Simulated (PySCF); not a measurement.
Species: C6H9N2 (doublet state).
Atom-mapped SMILES: `[H]/[N:2]=[C:3]1\[CH2:4][C@@H:5]2[CH:6][NH:7][C@H:8]1[CH2:9]2` (hydrogens: H1 on N2; H10, H11 on C4; H12 on C5; H13 on C6; H14 on N7; H15 on C8; H16, H17 on C9)

Geometry (GFN2-xTB, Å), atoms numbered from 1 in this order:
```
atom  x, y, z in Å
H1     2.4656    1.7526    0.4959
N2     1.5449    1.6692    0.9232
C3     0.8638    0.6825    0.5344
C4     1.1522   -0.3959   -0.4885
C5    -0.2411   -1.0558   -0.6571
C6    -1.1402   -0.0093   -1.2289
N7    -1.3392    0.9135   -0.2173
C8    -0.5720    0.4608    0.9433
C9    -0.7255   -1.0532    0.8007
H10    1.8689   -1.1139   -0.0867
H11    1.5574    0.0136   -1.4165
H12   -0.2267   -2.0109   -1.1757
H13   -1.1442    0.2996   -2.2582
H14   -1.3413    1.9032   -0.4263
H15   -0.8866    0.9422    1.8647
H16   -0.0843   -1.6098    1.4803
H17   -1.7587   -1.3764    0.9029
```

The hyperfine couplings belong to this conformer and change with its torsions.

Level of theory: PySCF, UKS B3LYP, pcH-1 on C H N, non-relativistic, mean-field spin-orbit, GIAO. Geometry: GFN2-xTB; no solvent, vibrations or thermal averaging. A GFN2-xTB geometry isn't a minimum of the functional, and hyperfine couplings can be far from their values at a DFT geometry. Stability of the SCF solution: not tested.

(1) The isotropic 14N couplings are +34.4, +2.3 MHz. Assign them to N2; N7.

(2) Match the computed a_iso(13C) values +161.0, +73.3, -12.1, +7.5, +3.1, -2.6 MHz with the sites C3; C4; C5; C6; C8; C9.

Answers

(1) 
| site | a_iso (MHz) | ρ(0) (bohr⁻³) | position | distance from C6 (Å) | spin population | largest \|T\| (MHz) |
| --- | --- | --- | --- | --- | --- | --- |
| N2 | +2.3 | +0.0071 | 4 bonds from C6 | 3.83 | +0.03 | 2.5 |
| N7 | +34.4 | +0.1064 | 1 bond from C6 | 1.38 | +0.16 | 21.5 |

(2) 
| site | a_iso (MHz) | ρ(0) (bohr⁻³) | position | distance from C6 (Å) | spin population | largest \|T\| (MHz) |
| --- | --- | --- | --- | --- | --- | --- |
| C3 | +7.5 | +0.0067 | 3 bonds from C6 | 2.76 | 0.00 | 3.3 |
| C4 | +73.3 | +0.0652 | 2 bonds from C6 | 2.44 | +0.03 | 7.5 |
| C5 | -12.1 | -0.0108 | 1 bond from C6 | 1.49 | -0.04 | 3.9 |
| C6 | +161.0 | +0.1432 | largest spin population | 0.00 | +0.82 | 134.0 |
| C8 | -2.6 | -0.0023 | 2 bonds from C6 | 2.29 | 0.00 | 3.5 |
| C9 | +3.1 | +0.0028 | 2 bonds from C6 | 2.32 | +0.02 | 4.3 |

ρ(0) is the spin density at the nucleus and T the dipolar tensor. The Mulliken spin populations are largest on C6 (+0.82) and N7 (+0.16). The angles at C6 add up to 351.2°, so it is slightly pyramidal.

Examples of negative spin density at the nucleus (bohr⁻³): C5 (-0.0108), H13 (-0.0065) and C8 (-0.0023).

Run time: the PySCF run behind this (17 atoms in its input) took 80 s on one thread of Arm Neoverse V2, with a peak memory of 0.97 GiB. The host was shared, so the time is rough.
